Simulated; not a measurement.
The program was given this input:
Input:
```yaml
crystal:
  periodic: [false, false, false]
  atoms:
    - {symbol: B, position_ang: [0.00336297, 0.01139026, 0.00718164]}
    - {symbol: Cl, position_ang: [1.66375238, -0.23544451, -0.40830039]}
    - {symbol: Cl, position_ang: [-0.64768487, -0.71520269, 1.43499293]}
    - {symbol: Cl, position_ang: [-1.01705661, 0.94729713, -1.02880479]}
basis:
  gaussian:
    orbitals: 3-21G.json
total_charge: 1
magnetization: {spin_polarized: true, initial_magnetization: 1}
correlation: {method: mp2}
```
The basis file holds 3-21G in the JSON format of the Basis Set Exchange.

Problem. Predict the MP2 correlation energy from MP2/3-21G.

Solution. -0.1898 Eh

Problem. Estimate the SCF-reference <S^2> that MP2/3-21G returns for this input.

Solution. 0.755

Problem. Give the number of basis functions at the level MP2/3-21G.

Solution. 48

Problem. Predict the total energy from MP2/3-21G.

Solution. -1396.2822 Eh
